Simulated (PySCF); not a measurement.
Members of one series of related molecules.

All values: PBE0/pcSseg-1 (PySCF) at GFN2-xTB geometries, gas phase, one conformer each.

Question: Rank by the highest IAO charge on any atom, lowest value first.
A. `CN(C)P1CCC(CC1)=O`
B. `O=C1CCPCC1`
C. `CCP1CCC(=O)CC1`
D. `C1P(C2CC2)CCC(=O)C1`
E. `C#CCP1CCC(=O)CC1`

Answer: B (+0.391 e), C (+0.466 e), D (+0.482 e), E (+0.500 e), A (+0.581 e).

Question: Rank by the lowest IAO charge on any atom, lowest value first.
A. `C1(CCP(CC1)C)=O`
B. `C[SiH2]P1CCC(=O)CC1`
C. `C#CCP1CCC(=O)CC1`

Answer: B (-0.708 e), A (-0.609 e), C (-0.449 e).

All values together:

| SMILES | change | formula | μ (D) | HOMO (eV) | LUMO (eV) | lowest IAO charge (e) | highest IAO charge (e) | lowest Hirshfeld charge (e) | highest Hirshfeld charge (e) |
| --- | --- | --- | --- | --- | --- | --- | --- | --- | --- |
| CP1CCC(=O)CC1 | parent | C6H11OP | 2.54 | -6.91 | -0.48 | -0.609 (C) | +0.482 (P) | -0.239 (O) | +0.169 (C) |
| CCP1CCC(=O)CC1 | CH3 replaced by C2H5 | C7H13OP | 2.64 | -6.89 | -0.46 | -0.435 (C) | +0.466 (P) | -0.239 (O) | +0.169 (C) |
| O=C1CCPCC1 | CH3 replaced by H | C5H9OP | 2.04 | -7.15 | -0.62 | -0.437 (C) | +0.391 (C) | -0.238 (O) | +0.169 (C) |
| CN(C)P1CCC(=O)CC1 | CH3 replaced by NMe2 | C7H14NOP | 3.00 | -5.89 | -0.44 | -0.452 (N) | +0.581 (P) | -0.239 (O) | +0.178 (P) |
| C#CCP1CCC(=O)CC1 | CH3 replaced by propargyl | C8H11OP | 1.83 | -7.13 | -0.58 | -0.449 (C) | +0.500 (P) | -0.237 (O) | +0.169 (C) |
| C[SiH2]P1CCC(=O)CC1 | CH3 replaced by SiH2CH3 | C6H13OPSi | 2.51 | -6.87 | -0.52 | -0.708 (C) | +0.573 (Si) | -0.238 (O) | +0.287 (Si) |
| O=C1CCP(C2CC2)CC1 | CH3 replaced by cPr | C8H13OP | 2.73 | -6.99 | -0.44 | -0.435 (C) | +0.482 (P) | -0.240 (O) | +0.169 (C) |

Conformers: `[CH3:1][P:2]1[CH2:3][CH2:4][C:5](=[O:6])[CH2:7][CH2:8]1` with C1–P2–C3–C4 -161°, P2–C3–C4–C5 65°, C3–C4–C5–O6 119°, C4–C5–C7–C8 61°; `[CH3:1][CH2:2][P:3]1[CH2:4][CH2:5][C:6](=[O:7])[CH2:8][CH2:9]1` with C1–C2–P3–C4 174°, C2–P3–C4–C5 -162°, P3–C4–C5–C6 65°, C4–C5–C6–O7 119°, C5–C6–C8–C9 61°; `[O:1]=[C:2]1[CH2:3][CH2:4][PH:5][CH2:6][CH2:7]1` with O1–C2–C3–C4 115°, C2–C3–C4–P5 60°, C3–C4–P5–C6 -50°, C4–P5–C6–C7 50°; `[CH3:1][N:2]([CH3:3])[P:4]1[CH2:5][CH2:6][C:7](=[O:8])[CH2:9][CH2:10]1` with C1–N2–P4–C5 -69°, N2–P4–C5–C6 -157°, P4–C5–C6–C7 64°, C5–C6–C7–O8 119°, C6–C7–C9–C10 61°; `[CH:1]#[C:2][CH2:3][P:4]1[CH2:5][CH2:6][C:7](=[O:8])[CH2:9][CH2:10]1` with C2–C3–P4–C5 169°, C3–P4–C5–C6 -160°, P4–C5–C6–C7 65°, C5–C6–C7–O8 116°, C6–C7–C9–C10 62°; `[CH3:1][SiH2:2][P:3]1[CH2:4][CH2:5][C:6](=[O:7])[CH2:8][CH2:9]1` with C1–Si2–P3–C4 76°, Si2–P3–C4–C5 162°, P3–C4–C5–C6 -65°, C4–C5–C6–O7 -117°, C5–C6–C8–C9 -62°; `[O:1]=[C:2]1[CH2:3][CH2:4][P:5]([CH:6]2[CH2:7][CH2:8]2)[CH2:9][CH2:10]1` with C4–P5–C6–C7 -166°, O1–C2–C3–C4 120°, C2–C3–C4–P5 64°, C3–C4–P5–C6 -161°, P5–C6–C7–C8 108°.

Give the shifts from the parent, `CP1CCC(=O)CC1`.

```csv
SMILES,change in μ (D),change in HOMO (eV),change in LUMO (eV)
CCP1CCC(=O)CC1,+0.10,+0.02,+0.02
O=C1CCPCC1,-0.50,-0.24,-0.14
CN(C)P1CCC(=O)CC1,+0.46,+1.02,+0.04
C#CCP1CCC(=O)CC1,-0.71,-0.22,-0.10
C[SiH2]P1CCC(=O)CC1,-0.03,+0.04,-0.04
O=C1CCP(C2CC2)CC1,+0.19,-0.08,+0.04
```

Cost: 7 timed runs behind this (PBE0/pcSseg-1 NMR shielding; inputs of 16 to 24 atoms) took 27 s to 2.5 min of wall time each (median 2.3 min), on one thread of AMD EPYC 9R45 or Arm Neoverse N1 (where recorded). Some hosts were shared with other jobs, which can slow a run.
